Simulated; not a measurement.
C6H13N, SMILES `NC1CCCCC1`, 20 atoms. The species carries charge 0 and has multiplicity 1. Hardware: A = 2 threads of an AMD EPYC 7R13 on a shared host and a share of an NVIDIA H100 80 GB; B = 2 threads of an AMD EPYC 7R13 on a shared host. Correlated methods freeze the cores. Open-shell runs search over several starts.

How many basis functions does each run have, and how long does it take? RKS ωB97M-V/def2-QZVPP energy [A]; UKS ωB97M-V/def2-TZVPP energy of the cation [A]; RKS B2PLYP (frozen core)/def2-TZVPP energy [A]; UKS PBE-D4/def2-TZVPP energy of the cation [A]; RHF-CCSD(T)/def2-SVP energy [A]; UKS B3LYP-D4/def2-TZVPP energy of the cation [A]; RKS ωB97M-V/def2-SVP energy [B]; RKS PBE0-D4/def2-TZVP relaxation (6 steps) [A]; UHF-CCSD(T)/def2-TZVPP energy of the cation [A]; UKS B2PLYP (frozen core)/def2-TZVPP energy of the cation [A]; RKS BLYP-D4/def2-TZVPP energy [A]; RKS PBE-D4/def2-TZVPP energy and forces [A]. (Estimate.)

Computed: Other jobs shared the machine, so times are rough.

| level | job | functions | wall time | peak host memory (GiB) |
| --- | --- | --- | --- | --- |
| RKS PBE-D4/def2-TZVPP | energy and forces [A] | 399 | 11 s | 0.9 |
| RKS B2PLYP (frozen core)/def2-TZVPP | energy [A] | 399 | 13 s | 2 |
| RHF-CCSD(T)/def2-SVP | energy [A] | 163 | 13 s | 0.97 |
| RKS ωB97M-V/def2-SVP | energy [B] | 163 | 14 s | 0.97 |
| RKS BLYP-D4/def2-TZVPP | energy [A] | 399 | 14 s | 0.9 |
| UKS B3LYP-D4/def2-TZVPP | energy of the cation [A] | 399 | 19 s | 0.97 |
| RKS PBE0-D4/def2-TZVP | relaxation (6 steps) [A] | 295 | 21 s | 0.91 |
| UKS PBE-D4/def2-TZVPP | energy of the cation [A] | 399 | 23 s | 0.98 |
| RKS ωB97M-V/def2-QZVPP | energy [A] | 789 | 26 s | 1.4 |
| UKS B2PLYP (frozen core)/def2-TZVPP | energy of the cation [A] | 399 | 28 s | 2.1 |
| UKS ωB97M-V/def2-TZVPP | energy of the cation [A] | 399 | 31 s | 1.2 |
| UHF-CCSD(T)/def2-TZVPP | energy of the cation [A] | 399 | 6.8 min | 2 |

B3LYP here is the variant with VWN-RPA as its local correlation; programs differ in this.
